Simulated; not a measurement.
Kinetic energies: the exact non-interacting value of the Kohn-Sham orbitals and orbital-free approximations, as 100 (|E| - |E exact|)/|E exact|, negative where the magnitude is too small. Species: Ne [Ne]; Cd [Kr] 4d10 5s2; Rf2+ [Rn] 5f14 7s2; Cm3+ [Rn] 5f7. Method: non-relativistic Kohn-Sham, exchange-only PBE, spin-polarised, spherical densities, point nucleus; computed with a radial shooting solver on a logarithmic mesh with Libxc functionals. Every spin shell is full or empty, so the densities are truly spherical. Functionals are evaluated on that one density, not self-consistently.

functional	Ne	Cd	Rf2+	Cm3+
exact (hartree)	128.520	5464.52	34334.1	28389.9
Thomas-Fermi	-8.59	-5.35	-4.23	-4.34
von Weizsacker	-29.74	-57.89	-67.60	-66.70
TF + vW/9	-0.78	-0.67	-0.63	-0.64
TF + vW/5	+5.46	+3.07	+2.25	+2.32
APBEK	-0.06	+0.13	+0.06	+0.06
revAPBEK	+0.41	+0.32	+0.18	+0.19
Perdew 92	-0.77	-0.66	-0.62	-0.63
Thakkar	-0.24	-0.55	-0.84	-0.81
Pearson	-2.57	-0.92	-0.76	-0.77
LKT	+36.52	+19.49	+14.43	+14.88
PG1	+29.99	+15.32	+11.22	+11.58
DePristo-Kress	-0.45	-0.08	-0.19	-0.19
Ernzerhof	+0.11	-0.39	-0.45	-0.45

Run times: 4 timed runs behind this took 0.11 to 0.34 s of wall time each, on one thread of AMD EPYC 7R43. The hosts were shared with other jobs.
